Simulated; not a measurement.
`CSC(F)[SiH3]` + `C[CH2][Al]([CH3])[F]` → `[CH3][Al]([F])[CH2][SiH3]` + `CSC(C)F`  (formal exchange of groups at the Si–C bond)

Computed with an electronic-structure code on PBE0-D4/def2-TZVP structures; ΔE is electronic, products minus reactants. CBS: MP2 limit from def2 TZ/QZ plus the TZ coupled-cluster correction, frozen cores. DFT in def2-TZVPP. One conformer a species, not always the lowest.

```tsv
level	ΔE (eV)
PBE-D4	-0.57
HF/CBS(def2)	-0.66
```

Task: What does CCSD(T)/CBS give? (Estimate.)

Result: Computed: -0.64 eV. The listed levels differ from it by 0.07, -0.02 eV.

Largest T1 diagnostic among the species: 0.012.

From PBE to PBE0 (25 % exact exchange), in def2-TZVPP and without D4, ΔE moves by −0.06 eV.

CCSD(T)/CBS has its own doubt, a few kJ/mol and more with outer-core shells, so smaller differences from it don't rank the levels.

Wall-clock times of runs on species here: CCSD(T)/def2-TZVPP single point (4 runs), 2.6 to 6.4 min each. They ran on 4 threads of various Arm Neoverse processors (where recorded). Some shared hosts; development build.
